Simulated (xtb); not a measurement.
xtb input (GFN2-xTB):

```bash
xtb mol.xyz --gfn 2 --sp --chrg 2 --uhf 0
```
mol.xyz:
```
2

B     -0.00000000    -0.00000000    -1.53551455
Br     0.00000000     0.00000000     0.21935922
```

End of the output:

```
         :::::::::::::::::::::::::::::::::::::::::::::::::::::
         ::                     SUMMARY                     ::
         :::::::::::::::::::::::::::::::::::::::::::::::::::::
         :: total energy              -3.755625027547 Eh    ::
         :: gradient norm              0.072223662640 Eh/a0 ::
         :: HOMO-LUMO gap              1.592741126777 eV    ::
         ::.................................................::
         :: SCC energy                -3.778158111035 Eh    ::
         :: -> isotropic ES            0.717615816853 Eh    ::
         :: -> anisotropic ES         -0.008438628722 Eh    ::
         :: -> anisotropic XC         -0.010355915906 Eh    ::
         :: -> dispersion             -0.000467705222 Eh    ::
         :: repulsion energy           0.022533083488 Eh    ::
         :: add. restraining           0.000000000000 Eh    ::
         :: total charge               2.000000000000 e     ::
         :::::::::::::::::::::::::::::::::::::::::::::::::::::

           -------------------------------------------------
          |                Property Printout                |
           -------------------------------------------------

    * Orbital Energies and Occupations

         #    Occupation            Energy/Eh            Energy/eV
      -------------------------------------------------------------
         1        2.0000           -1.4356341             -39.0656
         2        2.0000           -1.2286802             -33.4341
         3        2.0000           -1.1826276             -32.1809
         4        2.0000           -1.1826276             -32.1809 (HOMO)
         5                         -1.1240955             -30.5882 (LUMO)
         6                         -1.0319280             -28.0802
         7                         -1.0319280             -28.0802
         8                         -0.7323018             -19.9269
         9                         -0.6289499             -17.1146
        10                         -0.6289499             -17.1146
        11                         -0.5466628             -14.8755
        12                         -0.5466628             -14.8755
        13                          0.5098805              13.8746
Note: The following floating-point exceptions are signalling: IEEE_DENORMAL
normal termination of xtb
      -------------------------------------------------------------
                  HL-Gap            0.0585322 Eh            1.5927 eV
             Fermi-level           -1.1530455 Eh          -31.3760 eV

     #   Z          covCN         q      C6AA      α(0)
     1   5 B        0.851     0.900    34.731    12.399
     2  35 Br       0.851     1.100   157.342    20.224

 Mol. C6AA /au·bohr⁶  :        335.704328
 Mol. C8AA /au·bohr⁸  :      18541.921944
 Mol. α(0) /au        :         32.622770

Wiberg/Mayer (AO) data.
largest (>0.10) Wiberg bond orders for each atom

 ---------------------------------------------------------------------------
     #   Z sym  total        # sym  WBO       # sym  WBO       # sym  WBO
 ---------------------------------------------------------------------------
     1   5 B    2.693 --     2 Br   2.693
     2  35 Br   2.693 --     1 B    2.693
 ---------------------------------------------------------------------------

Topologies differ in total number of bonds
Writing topology from bond orders to xtbtopo.mol

molecular dipole:
                 x           y           z       tot (Debye)
 q only:        0.000       0.000      -2.155
   full:        0.000       0.000      -4.008      10.188
molecular quadrupole (traceless):
                xx          xy          yy          xz          yz          zz
 q only:       -3.883       0.000      -3.883       0.000       0.000       7.765
  q+dip:       -7.380       0.000      -7.380      -0.000       0.000      14.759
   full:       -6.811       0.000      -6.811      -0.000       0.000      13.621

           -------------------------------------------------
          | TOTAL ENERGY               -3.755625027547 Eh   |
          | GRADIENT NORM               0.072223662640 Eh/α |
          | HOMO-LUMO GAP               1.592741126777 eV   |
           -------------------------------------------------

------------------------------------------------------------------------
------------------------------------------------------------------------
 total:
 SCF:
```
